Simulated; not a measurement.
Species: No3+. Configuration: [Rn] 5f12.5 7s0.5 (fractional occupations, a model configuration).

Method: Dirac Kohn-Sham, RPBE, spin-unpolarised, spherical densities, finite nucleus; open shells fill j = l - 1/2 first; Fermi nuclear charge, rms radius 5.9 fm (estimated from 0.836 A^(1/3) + 0.57 fm); computed with a radial shooting solver on a logarithmic mesh with Libxc functionals.

Energy parts (Ry):
part                        energy
total                  -73517.4681
kinetic                 96024.5289
electron-nucleus      -195149.3376
Hartree                 26773.3610
exchange-correlation    -1166.0204

Orbitals (lengths in bohr, moments of r in powers of bohr; <r^-3> diverges for s and p1/2; r(max) is where P^2 peaks):
orbital  occ.  eigenvalue (Ry)  <r^-3>      <r^2>    r(max)       <r^4>
1s1/2       2        -10988.56       -  0.0001929  0.006636   1.108e-07
2s1/2       2        -2139.684       -   0.002789   0.04114  0.00001418
2p1/2       2        -2074.418       -   0.001866   0.02831   7.781e-06
2p3/2       4        -1597.738   51760   0.003020   0.03864  0.00001798
3s1/2       2        -558.9210       -    0.01816    0.1170   0.0005040
3p1/2       2        -528.1985       -    0.01609    0.1074   0.0004171
3p3/2       4        -415.4422   13450    0.02209    0.1276   0.0007649
3d3/2       4        -367.2229    2418    0.01636   0.09730   0.0004708
3d5/2       6        -345.9073    1739    0.01792    0.1025   0.0005551
4s1/2       2        -152.2325       -    0.08250    0.2591    0.009737
4p1/2       2        -137.7710       -    0.08108    0.2540    0.009624
4p3/2       4        -106.8900    3757     0.1064    0.2920     0.01640
4d3/2       4        -84.13589   648.4     0.1030    0.2784     0.01622
4d5/2       6        -78.71891   451.7     0.1106    0.2888     0.01862
4f5/2       6        -48.73813   118.3    0.09898    0.2400     0.01689
4f7/2       8        -47.21543   109.0     0.1024    0.2445     0.01802
5s1/2       2        -37.11837       -     0.3339    0.5250      0.1555
5p1/2       2        -31.05163       -     0.3538    0.5344      0.1775
5p3/2       4        -22.91854   982.5     0.4645    0.6092      0.3067
5d3/2       4        -14.04595   146.7     0.5550    0.6418      0.4606
5d5/2       6        -12.84804   100.0     0.5997    0.6649      0.5393
5f5/2       6         -3.02337   15.12      1.153    0.7716       2.609
5f7/2     6.5         -2.83828   13.50      1.227    0.7878       2.994
6s1/2       2         -7.09141       -      1.581     1.093       3.576
6p1/2       2         -5.22355       -      1.924     1.175       5.450
6p3/2       4         -3.88923   150.5      2.725     1.384       11.01
7s1/2     0.5         -1.91898       -      9.046     2.598       115.5

The highest occupied level is 7s1/2 at -26.109 eV. Summed over all electrons, <r^2> = 49.97 bohr^2, which gives a Langevin (diamagnetic) susceptibility term of -39.6 x 10^-6 cm^3/mol. The electron density at the nucleus is 1.451e+07 e/bohr^3.

Run time: the calculation behind this took 0.22 s on one thread (processor not recorded).
